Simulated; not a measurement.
Cartesian coordinates (Å):
```xyz
70

Si     0.5785     4.8518    -0.1515
Si     2.0120     3.2018     2.0868
Si     1.1073     3.2723    -2.8302
Si     3.1212     1.1815    -1.7265
Si     3.9832     0.9432     1.2409
Si    -2.2858     3.6370     0.4009
Si     0.1364     1.1950     3.5541
Si    -2.9330     1.8239     2.9419
Si    -1.1822     1.5941    -4.2122
Si    -2.9861     1.4126    -1.5998
Si     2.8485    -1.6807    -3.0345
Si    -0.1284    -1.4569    -4.1133
Si     3.6986    -1.9726     2.3921
Si     2.9008    -3.3336    -0.3372
Si     0.9165    -1.8257     3.8580
Si    -3.9686    -1.0594     2.2130
Si    -1.6341    -3.1165     2.6426
Si    -3.9671    -1.4214    -0.9085
Si    -2.0442    -3.3665    -2.4563
Si    -0.1553    -3.8955     0.0247
O      1.7607     4.0036     0.6568
O      0.5974     4.4239    -1.7512
O     -0.9009     4.5325     0.5275
O      3.4174     2.3287     1.9603
O      0.7180     2.1907     2.3592
O      1.6727     1.9417    -2.0064
O     -0.1705     2.8357    -3.7853
O      3.1346     0.6305    -0.1578
O      3.2834    -0.1040    -2.7570
O      3.7620    -0.3147     2.2958
O     -2.7125     3.0938     1.9055
O     -2.0159     2.3547    -0.6307
O     -1.5046     1.3700     3.6483
O      0.5125    -0.3719     3.1608
O     -3.5803     0.5521     2.0863
O     -2.4653     1.5064    -3.1669
O     -0.3205     0.1804    -4.2073
O     -2.8917    -0.1625    -1.0833
O      1.2012    -1.8053    -3.1883
O      3.3330    -2.6480    -1.7803
O     -1.4631    -2.1339    -3.4041
O      3.7907    -2.6356     0.8755
O      2.2826    -2.4230     3.1315
O      1.2859    -3.0781    -0.0404
O     -0.3125    -2.9162     3.6273
O     -2.7076    -1.8830     2.9118
O     -4.2860    -1.6622     0.7018
O     -1.1763    -3.0711     1.0428
O     -3.3097    -2.7998    -1.5472
O     -0.8406    -3.9586    -1.4803
H      0.8391     6.3086    -0.0436
H      2.1813     4.1641     3.2081
H      2.1689     3.8594    -3.6911
H      4.2582     2.1119    -1.9743
H      5.4300     1.1386     0.9563
H     -3.3862     4.5005    -0.1052
H      0.7203     1.5498     4.8782
H     -3.8596     2.2522     4.0197
H     -1.7173     1.8735    -5.5669
H     -4.3961     1.8936    -1.5584
H      3.5416    -2.1247    -4.2702
H      0.0470    -2.0030    -5.4871
H      4.8477    -2.4648     3.1927
H      3.2123    -4.7869    -0.3969
H      1.1448    -1.6772     5.3205
H     -5.1800    -1.2323     3.0554
H     -2.2444    -4.4280     2.9828
H     -5.2513    -1.1304    -1.6018
H     -2.5372    -4.4767    -3.3089
H      0.0684    -5.2897     0.5005
```
Charge 0, multiplicity 1.

### Question
Predict the HOMO, vertical ionisation energy (Delta-SCF) and HOMO–LUMO gap from PBE-D3(BJ)/def2-SVP.

### Answer

| Item | Result |
|---|---|
| HOMO | -7.43 eV |
| vertical ionisation energy (Delta-SCF) | 8.81 eV |
| HOMO–LUMO gap | 7.29 eV |
